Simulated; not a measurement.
Final energies of W(O)F3 ([O]=[W]([F])([F])[F]) in kcal/mol relative to the state "doublet", each level at its own relaxed geometry (unnamed code in def2-TZVP with def2 ECPs; the program runs unrestricted). A few starts can't show that the lowest structure is among them.

The multiplicity alone is fixed; the levels may sit in different spatial states of the open shells.

The structure taken as zero, at PBE0/def2-TZVP with def2 ECPs:

```xyz
5

W      0.0681     0.0478    -0.0078
O      1.2150     0.6842    -1.0698
F      1.0429    -1.1749     0.9716
F     -1.3862    -1.0824    -0.3400
F     -0.9397     1.5253     0.4460
```
Charge 0, spin multiplicity 2.

```
state                                                                             ends at PBE0 as   PBE  r2SCAN  B3LYP (VWN5)  PBE0
-------  ----------------------------------------------------------------------------------------  ----  ------  ------------  ----
doublet             bonds of the start, four-coordinate with largest angles of 134° and 130° (Cs)   0.0     0.0           0.0   0.0
quartet  bonds of the start, four-coordinate with largest angles of 151° and 141°, trans F/F (Cs)  89.3    83.6          83.2   [?]
```

Estimate the withheld PBE0 energies.


- quartet, PBE0: 82.5

Spin–orbit coupling is left out, which matters for heavy atoms.
